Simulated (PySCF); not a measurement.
Species: C6H6O3.
Numbering: `[CH3:1][O:2][C:3](=[O:4])[c:5]1[cH:6][cH:7][cH:8][o:9]1` (hydrogens: H10, H11, H12 on C1; H13 on C6; H14 on C7; H15 on C8)

Structure optimised with GFN2-xTB, isolated species.

(1) What internal coordinates does the optimisation give?

## Answers

(1) 
```tsv
bond	length (Å)	order
C1–O2	1.419	single
O2–C3	1.340	single
C3=O4	1.207	double
C3–C5	1.465	single
C5–C6	1.375	aromatic
C6–C7	1.408	aromatic
C7–C8	1.366	aromatic
C8–O9	1.333	aromatic
C5–O9	1.351	aromatic
C1–H10, C1–H11, C1–H12	1.090	single
C6–H13	1.070	single
C7–H14	1.070	single
C8–H15	1.073	single
```

Bonds in one row agree within 0.01 Å and their mean is given. Orders are formal, as drawn. A selection of angles:
```tsv
angle	degrees
C1–O2–C3	115.9
O2–C3–O4	124.0
O2–C3–C5	112.0
O4–C3–C5	124.0
C3–C5–C6	129.2
C3–C5–O9	120.9
C6–C5–O9	109.9
C5–C6–C7	106.1
C6–C7–C8	105.8
C7–C8–O9	111.1
C5–O9–C8	107.2
```

Dihedral angles: C1–O2–C3–O4 0° (synperiplanar); O2–C3–C5–C6 180° (antiperiplanar).

The 5 C–O bonds span 1.207 Å (C3=O4, drawn double) to 1.419 Å (C1–O2, drawn single), a spread of 0.212 Å. The 5-membered ring C5–C6–C7–C8–O9 has internal angles of 105.8° to 111.1° (sum 540°, against 540° for a flat polygon); it is planar, 0.00 Å rms from its mean plane, widest ring torsion 0°. Of the pairs four or more bonds apart, O4···H10 is among the closest relative to their van der Waals radii: 2.64 Å, 97 % of the sum of Bondi's values. The C–C distances run from 1.366 Å (C7–C8, aromatic) to 1.465 Å (C3–C5, drawn single), a spread of 0.099 Å. The 9 heavy atoms lie in one plane (0.001 Å rms).

Point group: Cs (tolerance 0.08 Å). No GFN2-xTB frequencies stand behind this structure, so it isn't proved a minimum. The numbers are those of one conformer.

These are computed values.

Run time: the B3LYP/pcJ-1 indirect spin-spin coupling run behind this (15 atoms in its input) took 56 s of wall time on one thread (processor not recorded).
